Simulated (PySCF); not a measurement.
C₂H₁₀BNSi (SMILES CB(C)[SiH2]N), singlet, geometry from GFN2-xTB; PBE0/6-31G, IEF-PCM(water) (PySCF).

Starting point, a job that works:

The PySCF input:
```python
from pyscf import gto, scf, dft, solvent

mol = gto.Mole()
mol.atom = '''
    Si    0.92940338   -0.66658501   -0.18125351
    N     2.00086958    0.65828137   -0.51251799
    B    -0.87043936    0.02384502    0.19287800
    C    -2.08885083   -0.97109571    0.27510589
    C    -1.13864756    1.56218913    0.40659142
    H     1.07694157   -1.48671074   -1.39821587
    H     1.45033890   -1.54699022    0.90018641
    H     2.95162353    0.45006221   -0.77188997
    H     1.99656839    1.44666251    0.11439167
    H    -2.93288473   -0.60284583    0.85716156
    H    -1.82799629   -1.96222224    0.64254899
    H    -2.45997325   -1.11785425   -0.74201798
    H    -2.18644341    1.85272099    0.34230963
    H    -0.57031828    2.18697141   -0.28109855
    H    -0.79840353    1.83864114    1.40722527
'''
mol.basis = '6-31g'
mol.verbose = 4
mol.build()

mf = dft.RKS(mol)
mf.xc = 'pbe0'
mf = mf.PCM()
mf.with_solvent.method = 'IEF-PCM'
mf.with_solvent.eps = 78.3553
mf.kernel()
```

It converges to -450.92297 Eh.

Edit:
```diff
 mf = mf.PCM()
-mf.with_solvent.method = 'IEF-PCM'
+mf.with_solvent.method = 'IEFPCM-SMD'
 mf.with_solvent.eps = 78.3553
```

Predict the outcome of the edited job.

The model's name is misspelt. The program stops before any SCF cycle: `RuntimeError: Unknown implicit solvent model: IEFPCM-SMD`.

Edit:
```diff
 mf.with_solvent.method = 'IEF-PCM'
-mf.with_solvent.eps = 78.3553
+mf.with_solvent.eps = 1.78
 mf.kernel()
```

What does the program do after this edit?

The optical dielectric constant of water was typed for the static one. The run ends without an error, but with the wrong result: -450.91775 Eh against -450.92297 Eh for the correct input (3.28 kcal/mol).
